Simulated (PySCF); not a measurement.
**Spinor energies of Pu⁵⁴⁺ (plutonium, charge +54)**

Start: [Kr] 4d4; 4d3/2 filled at m_j = -3/2, -1/2, +1/2, +3/2. Calculated with PySCF 2.14 in an uncontracted even-tempered set (16 s from 8.6 bohr⁻², ratio 2.8; 14 p from 11 bohr⁻², ratio 2.8; 9 d from 11 bohr⁻², ratio 2.8; 3 f from 43 bohr⁻², ratio 3): generalised Hartree-Fock with the X2C-1e Hamiltonian and a Gaussian nucleus; one run each with spin-orbit coupling (SO) switched off, then screened by Boettger's factors.

```json
{"spinor shell": "1s1/2", "electrons": "2", "ε, spin-free (eV)": "-125485.7", "ε, screened SO (eV)": "-125388.0", "weight of nominal j (screened SO)": "1.000", "rms radius, screened SO (bohr)": "0.0148"}
{"spinor shell": "2s1/2", "electrons": "2", "ε, spin-free (eV)": "-26190.6", "ε, screened SO (eV)": "-26155.7", "weight of nominal j (screened SO)": "1.000", "rms radius, screened SO (bohr)": "0.0599"}
{"spinor shell": "2p1/2", "electrons": "2", "ε, spin-free (eV)": "-22170.7", "ε, screened SO (eV)": "-25328.2", "weight of nominal j (screened SO)": "1.000", "rms radius, screened SO (bohr)": "0.0501"}
{"spinor shell": "2p3/2", "electrons": "4", "ε, spin-free (eV)": "-22170.7", "ε, screened SO (eV)": "-21056.0", "weight of nominal j (screened SO)": "1.000", "rms radius, screened SO (bohr)": "0.0598"}
{"spinor shell": "3s1/2", "electrons": "2", "ε, spin-free (eV)": "-8816.0", "ε, screened SO (eV)": "-8801.9", "weight of nominal j (screened SO)": "1.000", "rms radius, screened SO (bohr)": "0.151"}
{"spinor shell": "3p1/2", "electrons": "2", "ε, spin-free (eV)": "-7679.7", "ε, screened SO (eV)": "-8432.7", "weight of nominal j (screened SO)": "1.000", "rms radius, screened SO (bohr)": "0.144"}
{"spinor shell": "3p3/2", "electrons": "4", "ε, spin-free (eV)": "-7679.7", "ε, screened SO (eV)": "-7400.4", "weight of nominal j (screened SO)": "1.000", "rms radius, screened SO (bohr)": "0.162"}
{"spinor shell": "3d3/2", "electrons": "4", "ε, spin-free (eV)": "-6721.1", "ε, screened SO (eV)": "-6843.8", "weight of nominal j (screened SO)": "1.000", "rms radius, screened SO (bohr)": "0.140"}
{"spinor shell": "3d5/2", "electrons": "6", "ε, spin-free (eV)": "-6721.1", "ε, screened SO (eV)": "-6626.1", "weight of nominal j (screened SO)": "1.000", "rms radius, screened SO (bohr)": "0.145"}
{"spinor shell": "4s1/2", "electrons": "2", "ε, spin-free (eV)": "-4031.2", "ε, screened SO (eV)": "-4025.5", "weight of nominal j (screened SO)": "1.000", "rms radius, screened SO (bohr)": "0.316"}
{"spinor shell": "4p1/2", "electrons": "2", "ε, spin-free (eV)": "-3616.7", "ε, screened SO (eV)": "-3877.3", "weight of nominal j (screened SO)": "1.000", "rms radius, screened SO (bohr)": "0.310"}
{"spinor shell": "4p3/2", "electrons": "4", "ε, spin-free (eV)": "-3616.7", "ε, screened SO (eV)": "-3517.1", "weight of nominal j (screened SO)": "1.000", "rms radius, screened SO (bohr)": "0.342"}
{"spinor shell": "4d3/2", "electrons": "4", "ε, spin-free (eV)": "-3261.9", "ε, screened SO (eV)": "-3293.3", "weight of nominal j (screened SO)": "1.000", "rms radius, screened SO (bohr)": "0.323"}
```

| quantity | spin-free | screened SO |
| --- | --- | --- |
| E (hartree) | -27337.48245 | -27441.70729 |
| M_J | 0 | 0 |
| ⟨J²⟩ | 4.001 | 0.000 |
| ⟨L²⟩ | 6.000 | 2.647 |
| ⟨S²⟩ | 6.000 | 2.647 |

Breit and QED terms are absent; they matter most for the inner s and p1/2 levels.

Densities and radii are taken from the X2C orbitals without a picture-change correction, which distorts them close to the nucleus.

Without spin-orbit coupling the j labels of p, d and f shells carry no meaning; the spin-free column gives the mean over the occupied spinors of each nl shell, and its ⟨J²⟩ belongs to a mixture of degenerate components.

Cost: of two timed runs behind this, the shorter took 7.4 s of wall time and the longer 18 s, on one thread of Arm Neoverse V1. The hosts were shared, so the times are rough. Work shared with other runs, such as the integrals, isn't counted.
